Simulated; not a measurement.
CAlClN, SMILES `[C-]#[N+][Al-][Cl]` (charge -1, multiplicity 3).

Cartesian coordinates (Å):
SMILES: [Cl][Al-][N+]#[C-]
```xyz
4

C     -2.0812     0.0874     0.3847
N     -0.9383     0.2810     0.5602
Al     0.8531     0.6701     0.8630
Cl     2.1664    -1.0386     0.4418
```
Charge -1, spin multiplicity 3.

### Question
Give the CASSCF energy and the corrected energy for frozen-core SC-NEVPT2@CASSCF(2e,2o)/aug-cc-pVTZ // PBE0-D3(BJ)/def2-TZVPD.

### Answer

```json
{
  "CASSCF energy": "-793.8839 Ha",
  "corrected_energy": "-794.4569 Ha"
}
```
